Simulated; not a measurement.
The numbers below are computed, except where a source is named.
All-electron atom: Cd2+ in [Ar] 3d10 4s2 4p5 4d10 5p1 (not the ground configuration). Level of theory: scalar-relativistic Kohn-Sham, PBEsol, spin-polarised, spherical densities, point nucleus; open shells are filled with parallel spins first (spin-orbit coupling, left out, can overturn this in heavy ions) (a radial shooting solver on a logarithmic mesh with Libxc functionals).

X-ray form factor f0, the Fourier transform of the density (f0(0) = 46):

sin(theta)/lambda (1/angstrom),f0 (electrons)
0.05,45.363
0.1,43.644
0.15,41.256
0.2,38.571
0.25,35.832
0.3,33.182
0.4,28.485
0.5,24.812
0.6,22.083
0.8,18.398
1,15.671
1.25,12.645
1.5,10.082
2,6.865

The calculation behind this needed 0.18 s of wall time on one thread (processor not recorded).
